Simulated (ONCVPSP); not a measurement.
**Building the ONCV potential for lanthanum (PBE, scalar-relativistic).**

lanthanum, optimised norm-conserving Vanderbilt (ONCV), made with ONCVPSP 4.0.1 (PBE, scalar-relativistic). Core [Kr] 4d10, reference 5s2 5p6 5d1 (charge +2). Waves: 5s: rc 2.50 bohr, ncon 4, nbas 8, qcut 5.2 1/bohr, 2 projectors, debl 0.7 Ha; 5p: rc 1.65 bohr, ncon 4, nbas 8, qcut 5.5 1/bohr, 1 projector; 5d: rc 2.80 bohr, ncon 3, nbas 7, qcut 3.1 1/bohr, 3 projectors, debl 1.8 Ha; f scattering state at 0.39 Ha: rc 2.55 bohr, ncon 3, nbas 7, qcut 4.5 1/bohr, 2 projectors, debl 0.4 Ha. Local part: polynomial inside 1.15 bohr (lpopt 5, dvloc0 0 Ha). Core correction: Teter function, fcfact 5.5, rcfact 1.5.

In the s channel the program set the typed energies aside and used -1.893, 0.050 Ha. In the f channel the program set the typed energies aside and used -0.624, 0.250 Ha.

All-electron outer shells of the reference configuration (PBE, scalar-relativistic, ld1.x):

| shell | level (eV) | outermost node (bohr) | outermost maximum (bohr) |
| --- | --- | --- | --- |
| 5p | -34.92 | 0.83 | 1.58 |
| 5d | -14.70 | 0.95 | 2.13 |

Results:

```json
{"Cutoffs needed": "14 Ha and 25 Ha (the cutoffs (Ha) at which the residual kinetic energy of the hardest occupied pseudo-wave falls to 1 and 0.1 mHa per electron) The cutoffs count occupied waves only; projector 1 of the f channel, the hardest unoccupied one, needs 45 Ha at the loose tolerance.", "Ghost test": "ghosts flagged at negative energy: s at -151.8 eV, p at -52.7 eV; GHOST(+) flagged for d at 535.7 eV; a true bound ghost makes a file unfit for plane-wave use", "Largest excitation error": "+1244 meV (all-electron minus pseudo) for 4f1 5s2 5p6 5d1, out of 4 test configurations", "rms error of d²Exc/dni dnj": "3.80 mHa without and 3.29 mHa with the model core"}
```

Generation and tests took about 6.1 s on one core of a shared server CPU.
